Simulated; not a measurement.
Correlation energies from several functionals, in hartree. Species: Ge4+ [Ar] 3d10; Sr [Kr] 5s2; Po66+ [Ar]. Calculated with a radial shooting solver on a logarithmic mesh with Libxc functionals: non-relativistic Kohn-Sham, LDA (Slater exchange, Perdew-Wang correlation), spin-polarised, spherical densities, point nucleus. Every spin shell is full or empty, so the densities are truly spherical. Functionals are evaluated on that one density, not self-consistently.

functional     Ge4+       Sr     Po66+
PW92        -2.6712  -3.4412   -2.4214
PZ          -2.6674  -3.4396   -2.4313
PBE         -1.4077  -1.8474  -0.90664
PBEsol      -1.6076  -2.1131   -1.0700
LYP         -1.4041  -1.8359  -0.95866
AM05        -2.4673  -3.1804   -2.2176
OP (B88)    -1.3753  -1.7665  -0.96953
revTPSS     -1.4290  -1.8815  -0.92046
SCAN        -1.4010  -1.8574  -0.91580
r2SCAN      -1.4096  -1.8731  -0.92380
B95         -1.7061  -2.2309   -1.4806
Tao-Mo      -1.3453  -1.7675  -0.85766

Time and hardware: 3 timed runs behind this took 0.12 to 0.22 s of wall time each, on one thread (processor not recorded).
